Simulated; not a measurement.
Input file:

```yaml
crystal:
  periodic: [false, false, false]
  atoms:
    - { symbol: Al, position_ang: [-0.5282, 0.208, 0.1761] }
    - { symbol: H, position_ang: [0.3334, -1.4284, 0.9453] }
    - { symbol: C, position_ang: [-1.1372, 0.1325, -1.6919] }
    - { symbol: F, position_ang: [-1.2155, 0.706, 1.5822] }
    - { symbol: H, position_ang: [1.8591, 0.5062, 1.3219] }
    - { symbol: F, position_ang: [1.3454, 1.1424, 0.4454] }
    - { symbol: H, position_ang: [1.0914, -1.1105, 1.4822] }
    - { symbol: F, position_ang: [2.0058, -0.4886, 1.9707] }
    - { symbol: H, position_ang: [-2.1477, 0.5254, -1.8279] }
    - { symbol: H, position_ang: [-1.1339, -0.8953, -2.0579] }
    - { symbol: H, position_ang: [-0.4726, 0.7023, -2.3461] }
magnetization:
  spin_polarized: true
basis:
  gaussian: { orbitals: "6-31G" }
hamiltonian:
  xc: pbe0
  dispersion: d4
md:
  timestep: 0.5
  n_steps: 150
  ensemble: nve
  temperature: 1000.0
  initial_velocities: maxwell_boltzmann
  seed: 65036
```

Launched with:

```bash
$ dft run input.yaml --threads 1 --pin off --max-ram 2048MiB --backend cpu --events-out ev --progress --plain --runs-dir out
```

Hardware: 1 thread of Arm Neoverse V1 (shared host).

Roughly how long does this run take, and how much memory?

11 min, with a peak of 0.19 GiB, for 151 ionic steps.
